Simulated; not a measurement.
Reactions of `C[O][InH][CH2]F`.

Calculated with an electronic-structure code (gas phase, PBE0-D4/def2-TZVP geometries, no zero-point term in ΔE). CBS: MP2 limit from def2 TZ/QZ plus the TZ coupled-cluster correction, frozen cores. This one scheme is used for every species, atoms too. For atomizations the MP2-based limit and the directly extrapolated one differ by several kJ/mol either way, and by 10 to 25 for some Ge, Se and Sn compounds, so smaller differences from it don't rank the levels. Functionals use def2-TZVPP. B3LYP here is the variant with VWN-RPA as its local correlation; programs differ in this. No spin–orbit coupling; open shells (•) take unrestricted orbitals. Spin–orbit coupling would lower the free atoms: a little for C, F, O; strongly for In. def2 core potentials past Kr. For Br, In outer-core shells are correlated without core-valence functions, so the limit isn't a true one: a few kJ/mol of doubt a bond, and 10 to 20 or more in all where bonds break to atoms. Scalar relativity is left out up to krypton. Each species was taken in one conformer, which may not be the lowest.

```
                                                    reaction  PBE-D4 (kJ/mol)  ωB97M-V (kJ/mol)  CCSD/CBS(def2) (kJ/mol)  B3LYP-D4 (kJ/mol)  CCSD(T)/CBS(def2) (kJ/mol)
`C[O][InH][CH2]F` + `C#N` → `C[O][InH][C]#N` + fluoromethane              -73               -85                      -88                -80                         -86
             `C[O][InH][CH2]F` + H₂ → `F[CH2][InH2]` + CH₃OH               20                11                       15                 18                          22
          `C[O][InH][CH2]F` + H–F → `F[CH2][InH][F]` + CH₃OH              -48               -51                      -46                -51                         -42
 `C[O][InH][CH2]F` + acetonitrile → `C[O][InH][C]#N` + `CCF`              -46               -64                      -68                -54                         -68
                   `C[O][InH][CH2]F` → `C[CH2][In]([OH])[F]`             -223              -225                     -243               -221                        -245
                `C[O][InH][CH2]F` → `[CH2]F`• + `C[O][InH]`•              236               252                      249                227                         257
             `C[O][InH][CH2]F` → 2 C• + F• + 6 H• + In• + O•             3768              3698                     3641               3673                        3702
                  `C[O][InH][CH2]F` → `[CH]F` + `C[O][InH2]`              376               354                      356                359                         360
        `C[O][InH][CH2]F` + CH₄ → `[CH3][InH][CH2]F` + CH₃OH               62                56                       58                 65                          60
   `C[O][InH][CH2]F` + HBr → `C[O][InH][Br]` + fluoromethane             -173              -182                     -190               -182                        -188
```

Largest T1 diagnostic: 0.020, for `C[O][InH]`•.

Wall times of runs on species here (2 to 11 atoms): PBE0-D4/def2-TZVPP single point (20 runs), 0.05 to 3.7 s each; PBE-D4/def2-TZVPP single point (20 runs), 0.1 to 2.8 s each; B97M-V/def2-TZVPP single point (19 runs), 0.15 to 11 s each; wB97M-V/def2-TZVPP single point (20 runs), 0.15 to 13 s each; CCSD(T)/def2-TZVPP single point (20 runs), 0.1 s to 5.6 min each; PBE0-D4/def2-TZVP vibrational analysis (19 runs), 0.15 s to 2.9 min each. They ran on 2 to 4 threads of various AMD EPYC, Arm Neoverse and Intel Xeon processors (where recorded). Some hosts were shared, and the program was a development build.
